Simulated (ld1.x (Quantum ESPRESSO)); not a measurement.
## Pseudopotential generation for magnesium: TM, PBE, non-relativistic.

Input for ld1.x (Quantum ESPRESSO) 7.5:

```
&input
   title='Mg', zed=12., rel=0, dft='PBE', iswitch=3,
   config='[Ne] 3s2 3p0',
   nld=2, rlderiv=1.00, eminld=-8.0, emaxld=5.0, deld=0.04
 /
 &inputp
   pseudotype=2, tm=.true., lloc=0,
   nlcc=.false.,
   file_pseudopw='Mg.UPF', file_wfcaegen='ae.wfc', file_wfcncgen='nc.wfc', file_beta='beta', file_chi='chi'
 /
2
2P  2  1   6.00   0.00  0.70  0.70  0.0
2S  1  0   2.00   0.00  0.90  0.90  0.0
 &test
   configts(1)='2s2 2p6 3s2 3p0'
 /
```

Command:

```bash
ld1.x < Mg.in > Mg.out
```

Resulting log (shortened: banner, matrices, multipoles, cross overlaps and the repeated all-electron block are left out):

```
Program LD1 v.7.5
     --------------------------- All-electron run ----------------------------

     Mg

     atomic number is 12.00
     dft =PBE   lsd =0 sic =0 latt =0  beta=0.20 tr2=1.0E-14
     Exchange-correlation= PBE
                           (   1   4   3   4   0   0   0)
     mesh =1129 r(mesh) = 100.99726 a.u. xmin = -7.00 dx = 0.01250
     1 Ry =  13.60569312 eV

     n l     nl                  e(Ry)          e(Ha)          e(eV)
     1 0     1S 1( 2.00)       -92.4018       -46.2009     -1257.1899
     2 0     2S 1( 2.00)        -5.8470        -2.9235       -79.5519
     2 1     2P 1( 6.00)        -3.4291        -1.7146       -46.6556
     3 0     3S 1( 2.00)        -0.3454        -0.1727        -4.6988
     3 1     3P 1( 0.00)        -0.0983        -0.0491        -1.3373

     final scf error:  7.5E-15 reached in  27 iterations

     Etot =    -399.911397 Ry,    -199.955698 Ha,   -5441.071737 eV

     Ekin =     399.187802 Ry,     199.593901 Ha,    5431.226737 eV
     Encl =    -958.075728 Ry,    -479.037864 Ha,  -13035.284338 eV
     Eh   =     191.588231 Ry,      95.794115 Ha,    2606.690671 eV
     Exc  =     -32.611702 Ry,     -16.305851 Ha,    -443.704806 eV

     normalization and overlap integrals

     s(1S/1S) =  1.000000  <r> =   0.1309  <r2> =    0.0231  r(max) =   0.0854
     s(2S/2S) =  1.000000  <r> =   0.6989  <r2> =    0.5884  r(max) =   0.5502
     s(2P/2P) =  1.000000  <r> =   0.6897  <r2> =    0.6117  r(max) =   0.4796
     s(3S/3S) =  1.000000  <r> =   3.1553  <r2> =   11.6883  r(max) =   2.5602
     s(3P/3P) =  1.000000  <r> =   4.5885  <r2> =   25.4495  r(max) =   3.4559

     ------------------------ End of All-electron run ------------------------

     --------------------- Generating NC pseudopotential ---------------------

      Generating local pot.: lloc=0, matching radius rcloc =   0.9000

      Wfc   2P  rcut= 0.698  Using Troullier-Martins method

     ------------------- End of pseudopotential generation -------------------

     Computing logarithmic derivative in   0.99637
     Computing logarithmic derivative in   0.99637
     Computing the partial wave expansion
       no projector for channel:   0
     R is outside the sphere for l=    1 j= 0.00

     ---------------------- Testing the pseudopotential ----------------------

     Mg

     atomic number is 12.00   valence charge is 10.00
     dft =PBE   lsd =0 sic =0 latt =0  beta=0.20 tr2=1.0E-14
     mesh =1129 r(mesh) = 100.99726 xmin = -7.00 dx = 0.01250

     n l     nl             e AE (Ry)        e PS (Ry)    De AE-PS (Ry)
     1 0     2S   1( 2.00)       -5.84696       -5.84696        0.00000
     2 1     2P   1( 6.00)       -3.42912       -3.42912       -0.00000
     2 0     3S   1( 2.00)       -0.34536       -0.35095        0.00559  !
     3 1     3P   1( 0.00)       -0.09829       -0.09889        0.00060

     eps = 3.6E-15  iter = 29

     Etot =    -399.911397 Ry,    -199.955698 Ha,   -5441.071737 eV
     Etotps =  -126.600097 Ry,     -63.300049 Ha,   -1722.482075 eV

     Ekin =      96.557192 Ry,      48.278596 Ha,    1313.727519 eV
     Encl =    -256.394412 Ry,    -128.197206 Ha,   -3488.423690 eV
     Ehrt =      98.685135 Ry,      49.342567 Ha,    1342.679657 eV
     Ecxc =     -16.977576 Ry,      -8.488788 Ha,    -230.991695 eV
     Epseu=     -48.470435 Ry,     -24.235218 Ha,    -659.473866 eV

     ---------------------- End of pseudopotential test ----------------------
```

Generation and configuration tests took about 2.1 s on one core of a shared server CPU.

Transferability test of the new file with ld1.x, input:

```
&input
   title='Mg', zed=12., rel=0, dft='PBE', iswitch=2,
   config='[Ne] 3s2 3p0'
 /
 &test
   file_pseudo='Mg.UPF', nconf=8,
   configts(1)='2s2 2p6 3s2 3p0',
   configts(2)='2s2 2p6 3s1 3p0',
   configts(3)='2s2 2p6 3s0 3p0',
   configts(4)='2s2 2p6 3s1.5 3p0',
   configts(5)='2s1 2p6 3s2 3p0',
   configts(6)='2s2 2p6 3s0 3p1',
   configts(7)='2s2 2p6 3s1 3p1',
   configts(8)='2s2 2p5 3s2 3p0'
 /
```

```bash
ld1.x < Mg.test.in > Mg.test.out
```

Pseudopotential blocks of its output, shortened (energy terms left out):

```
     ---------------------- Testing the pseudopotential ----------------------

     n l     nl             e AE (Ry)        e PS (Ry)    De AE-PS (Ry)
     1 0     2S   1( 2.00)       -5.84696       -5.84696        0.00000
     2 1     2P   1( 6.00)       -3.42912       -3.42912       -0.00000
     2 0     3S   1( 2.00)       -0.34536       -0.35095        0.00559  !
     3 1     3P   1( 0.00)       -0.09829       -0.09889        0.00060

     eps = 4.1E-15  iter = 29

     Etot =    -399.911397 Ry,    -199.955698 Ha,   -5441.071738 eV
     Etotps =  -126.600097 Ry,     -63.300049 Ha,   -1722.482076 eV

     ---------------------- End of pseudopotential test ----------------------

          ---------------------- Testing the pseudopotential ----------------------

     n l     nl             e AE (Ry)        e PS (Ry)    De AE-PS (Ry)
     1 0     2S   1( 2.00)       -6.51252       -6.51956        0.00704  !
     2 1     2P   1( 6.00)       -4.09419       -4.10131        0.00712  !
     2 0     3S   1( 1.00)       -0.83500       -0.84553        0.01053  !
     3 1     3P   1( 0.00)       -0.51838       -0.52153        0.00315

     eps = 5.3E-15  iter = 28

     Etot =    -399.327183 Ry,    -199.663591 Ha,   -5433.123107 eV
     Etotps =  -126.007957 Ry,     -63.003978 Ha,   -1714.425594 eV
     dEtot_ae =       0.584214 Ry
     dEtot_ps =       0.592140 Ry,   Delta E=      -0.007927 Ry

     ---------------------- End of pseudopotential test ----------------------

          ---------------------- Testing the pseudopotential ----------------------

     n l     nl             e AE (Ry)        e PS (Ry)    De AE-PS (Ry)
     1 0     2S   1( 2.00)       -7.32367       -7.34126        0.01760  !
     2 1     2P   1( 6.00)       -4.90367       -4.92163        0.01796  !
     2 0     3S   1( 0.00)       -1.34289       -1.36235        0.01947  !
     3 1     3P   1( 0.00)       -0.94717       -0.95566        0.00849  !

     eps = 7.9E-15  iter = 16

     Etot =    -398.224573 Ry,    -199.112287 Ha,   -5418.121335 eV
     Etotps =  -124.891134 Ry,     -62.445567 Ha,   -1699.230438 eV
     dEtot_ae =       1.686823 Ry
     dEtot_ps =       1.708964 Ry,   Delta E=      -0.022140 Ry

     ---------------------- End of pseudopotential test ----------------------

          ---------------------- Testing the pseudopotential ----------------------

     n l     nl             e AE (Ry)        e PS (Ry)    De AE-PS (Ry)
     1 0     2S   1( 2.00)       -6.15970       -6.16291        0.00321
     2 1     2P   1( 6.00)       -3.74167       -3.74491        0.00324
     2 0     3S   1( 1.50)       -0.58123       -0.58910        0.00786  !
     3 1     3P   1( 0.00)       -0.29751       -0.29925        0.00173

     eps = 3.4E-15  iter = 29

     Etot =    -399.680634 Ry,    -199.840317 Ha,   -5437.932058 eV
     Etotps =  -126.365983 Ry,     -63.182992 Ha,   -1719.296788 eV
     dEtot_ae =       0.230762 Ry
     dEtot_ps =       0.234114 Ry,   Delta E=      -0.003352 Ry

     ---------------------- End of pseudopotential test ----------------------

          ---------------------- Testing the pseudopotential ----------------------

     n l     nl             e AE (Ry)        e PS (Ry)    De AE-PS (Ry)
     1 0     2S   1( 1.00)       -7.59430       -7.58688       -0.00742  !
     2 1     2P   1( 6.00)       -5.19357       -5.18578       -0.00780  !
     2 0     3S   1( 2.00)       -1.04200       -1.05549        0.01349  !
     3 1     3P   1( 0.00)       -0.65988       -0.66142        0.00154

     eps = 3.1E-15  iter = 29

     Etot =    -393.211176 Ry,    -196.605588 Ha,   -5349.910592 eV
     Etotps =  -119.903713 Ry,     -59.951857 Ha,   -1631.373126 eV
     dEtot_ae =       6.700221 Ry
     dEtot_ps =       6.696384 Ry,   Delta E=       0.003836 Ry

     ---------------------- End of pseudopotential test ----------------------

          ---------------------- Testing the pseudopotential ----------------------

     n l     nl             e AE (Ry)        e PS (Ry)    De AE-PS (Ry)
     1 0     2S   1( 2.00)       -6.64541       -6.65860        0.01319  !
     2 1     2P   1( 6.00)       -4.22575       -4.23968        0.01394  !
     2 0     3S   1( 0.00)       -0.89552       -0.90865        0.01313  !
     3 1     3P   1( 1.00)       -0.57380       -0.57883        0.00503  !

     eps = 7.3E-15  iter = 28

     Etot =    -399.007858 Ry,    -199.503929 Ha,   -5428.778470 eV
     Etotps =  -125.680885 Ry,     -62.840443 Ha,   -1709.975558 eV
     dEtot_ae =       0.903539 Ry
     dEtot_ps =       0.919212 Ry,   Delta E=      -0.015674 Ry

     ---------------------- End of pseudopotential test ----------------------

          ---------------------- Testing the pseudopotential ----------------------

     n l     nl             e AE (Ry)        e PS (Ry)    De AE-PS (Ry)
     1 0     2S   1( 2.00)       -5.99837       -6.00316        0.00480
     2 1     2P   1( 6.00)       -3.57964       -3.58484        0.00519  !
     2 0     3S   1( 1.00)       -0.41577       -0.42343        0.00766  !
     3 1     3P   1( 1.00)       -0.15241       -0.15413        0.00172

     eps = 5.0E-15  iter = 29

     Etot =    -399.655935 Ry,    -199.827968 Ha,   -5437.596007 eV
     Etotps =  -126.339171 Ry,     -63.169585 Ha,   -1718.931985 eV
     dEtot_ae =       0.255461 Ry
     dEtot_ps =       0.260927 Ry,   Delta E=      -0.005465 Ry

     ---------------------- End of pseudopotential test ----------------------

          ---------------------- Testing the pseudopotential ----------------------

     n l     nl             e AE (Ry)        e PS (Ry)    De AE-PS (Ry)
     1 0     2S   1( 2.00)       -7.62435       -7.61440       -0.00995  !
     2 1     2P   1( 5.00)       -5.23685       -5.21334       -0.02351  !
     2 0     3S   1( 2.00)       -1.04245       -1.05599        0.01355  !
     3 1     3P   1( 0.00)       -0.66122       -0.66182        0.00060

     eps = 5.3E-15  iter = 29

     Etot =    -395.605362 Ry,    -197.802681 Ha,   -5382.485151 eV
     Etotps =  -122.304605 Ry,     -61.152302 Ha,   -1664.038922 eV
     dEtot_ae =       4.306035 Ry
     dEtot_ps =       4.295493 Ry,   Delta E=       0.010542 Ry

     ---------------------- End of pseudopotential test ----------------------
```
